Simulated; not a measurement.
Results of a calculation; reference values are marked as such.
Bh, 107 electrons, occupied as [Rn] 5f14 6d4.5 7s0.5 7p2 (fractional occupations, a model configuration). Code: a radial shooting solver on a logarithmic mesh with Libxc functionals. Model: scalar-relativistic Kohn-Sham, PBE, spin-polarised, spherical densities, finite nucleus; open shells are filled with parallel spins first (spin-orbit coupling, left out, can overturn this in heavy ions); Fermi nuclear charge, rms radius 5.97 fm (estimated from 0.836 A^(1/3) + 0.57 fm).

Normalised radial functions P(r) = r R(r), r in bohr:

```
   r/bohr * 6p up, o 7p up (the largest magnitude, 0.973, reaches the edge; | marks zero, & curves that meet)
 0.002817                             o*
  0.00391                             o*
 0.005385                             o *
 0.007475                             |o*
  0.01038                             |o *
   0.0144                             |o   *
  0.01984                             | o   *
  0.02754                             | o  *
  0.03823                             |o *
  0.05307                           * o
  0.07308                      *    o |
   0.1014                      *    o |
   0.1408                             o*
   0.1955                             |  o      *
   0.2692                             | o   *
   0.3737                   *      o  |
   0.5188               *         o   |
   0.7145                             | o  *
   0.9918                             |      o                 *
    1.377                             |   o                      *
    1.911                        o    |              *
    2.632                o            |    *
    3.654              o              |*
    5.072                  o          *
    7.041                        o    *
    9.697                           o *
    13.46                             &
```

6p up: eigenvalue -48.683 eV, 4 radial nodes at r = 0.0484, 0.137, 0.308, 0.670 bohr, <r> = 1.33 bohr, 90 % of the charge inside 1.92 bohr. 7p up: eigenvalue -3.284 eV, 5 radial nodes at r = 0.0484, 0.137, 0.307, 0.656, 1.61 bohr, <r> = 4.09 bohr, 90 % of the charge inside 6.11 bohr.

Timing: the calculation behind this needed 0.4 s of wall time on one thread (processor not recorded).
